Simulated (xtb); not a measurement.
Intended: C4H5N, triplet, at a GFN2-xTB geometry (a higher spin typed on purpose: for a closed-shell molecule this is an excited state), GFN2-xTB with ALPB(water) in xtb.

xtb was given this input:
```
$ xtb mol.xyz --gfn 2 --chrg 0 --uhf 2 --alpb water --json

# file mol.xyz
10

C    -0.09069040   -1.14311339    0.47325266
C    -1.15216424   -0.34005161    0.23457278
C    -0.67499638    0.88543262   -0.32672686
N     0.71043910    0.77413531   -0.61033352
C     1.12254364   -0.38214900    0.11911854
H    -0.07267688   -2.13288630    0.88218847
H    -2.19048226   -0.55092279    0.40676778
H    -1.16843698    1.83898066   -0.33881735
H     0.79373942    0.90008883   -0.59027718
H     1.96459216   -0.30865605    0.79751756
```

Output, abridged:

```
   ID    Z sym.   atoms
    1    6 C      1-3, 5
    2    7 N      4
    3    1 H      6-10

           -------------------------------------------------
          |                Calculation Setup                |
           -------------------------------------------------

           -------------------------------------------------
          |                 G F N 2 - x T B                 |
           -------------------------------------------------

      * Solvation model:               ALPB
        Solvent                        water
        Parameter file                 internal GFN2-xTB/ALPB
        Dielectric constant                8.0200E+01
        Reference state                gsolv [1 M gas/solution]
        Free energy shift                  1.0808E-03 Eh       6.7819E-01 kcal/mol
        Temperature                        2.9815E+02 K
        Density                            1.0000E+00 kg/L
        Solvent mass                       1.8000E+01 g/mol
        Interaction kernel             P16
        Born radius scaling (c1)           1.4744E+00
        Born radii integrator          GBOBC
        Born offset                        0.0000E+00 a0       0.0000E+00 AA
        H-bond correction              true
        Ion screening                  false
        Surface tension                    1.0000E-05 Eh       1.5569E+01 dyn/cm
        Grid points                               230 per atom

          ...................................................
          :                      SETUP                      :
          :.................................................:
          :  # basis functions                  25          :
          :  # atomic orbitals                  25          :
          :  # shells                           15          :
          :  # electrons                        26          :
          :  max. iterations                   250          :
          :  Hamiltonian                  GFN2-xTB          :
          :  restarted?                      false          :
          :  GBSA solvation                   true          :
          :  PC potential                    false          :
          :  electronic temp.          300.0000000     K    :
          :  accuracy                    1.0000000          :
          :  -> integral cutoff          0.2500000E+02      :
          :  -> integral neglect         0.1000000E-07      :
          :  -> SCF convergence          0.1000000E-05 Eh   :
[...]
     6   1 H        0.926     0.031     2.565     2.505
     7   1 H        0.926     0.034     2.530     2.487
     8   1 H        0.926     0.045     2.378     2.411
     9   1 H        1.421     0.318     0.652     1.261
    10   1 H        0.925     0.033     2.548     2.496

 Mol. C6AA /au·bohr⁶  :       1133.999725
 Mol. C8AA /au·bohr⁸  :      26887.484062
 Mol. α(0) /au        :         53.638760

Wiberg/Mayer (AO) data.
largest (>0.10) Wiberg bond orders for each atom

 ---------------------------------------------------------------------------
     #   Z sym  total        # sym  WBO       # sym  WBO       # sym  WBO
 ---------------------------------------------------------------------------
     1   6 C    3.929 --     2 C    1.678     5 C    1.054     6 H    0.973
                             3 C    0.155
     2   6 C    3.979 --     1 C    1.678     3 C    1.195     7 H    0.969
     3   6 C    3.600 --     2 C    1.195     4 N    1.126     8 H    0.964
                             1 C    0.155     5 C    0.106
     4   7 N    3.204 --     3 C    1.126     5 C    1.101     9 H    0.848
     5   6 C    3.349 --     4 N    1.101     1 C    1.054    10 H    0.955
                             3 C    0.106
     6   1 H    0.999 --     1 C    0.973
     7   1 H    0.999 --     2 C    0.969
     8   1 H    0.998 --     3 C    0.964
     9   1 H    0.899 --     4 N    0.848
    10   1 H    0.998 --     5 C    0.955
 ---------------------------------------------------------------------------

Topologies differ in total number of bonds
Writing topology from bond orders to xtbtopo.mol

molecular dipole:
                 x           y           z       tot (Debye)
 q only:        0.034       0.242       0.013
   full:       -0.011       0.360       0.276       1.154
molecular quadrupole (traceless):
                xx          xy          yy          xz          yz          zz
 q only:        0.459      -0.059       0.426       0.138      -0.460      -0.885
  q+dip:        1.062      -0.328       1.212       1.015      -0.776      -2.274
   full:        0.716      -0.148       0.884       0.889      -0.438      -1.601

           -------------------------------------------------
          | TOTAL ENERGY                1.055165748231 Eh   |
          | GRADIENT NORM             106.286465768516 Eh/α |
          | HOMO-LUMO GAP               2.046531449202 eV   |
           -------------------------------------------------

normal termination of xtb
```

Task: Find the mistake and give the fix.

Result: Atom 9 was placed far too close to atom 4. The run ends without an error, but with the wrong result: 1.05517 Eh against -13.86326 Eh for the correct input (14.92 Eh). Signs: gap 2.05 eV in place of 2.20 eV; gradient norm 106.286 Eh/bohr in place of 0.003 Eh/bohr. Mend: move it back to a bonding distance.
```diff
-H     0.79373942    0.90008883   -0.59027718
+H      1.26577454     1.61382546    -0.47662462
```
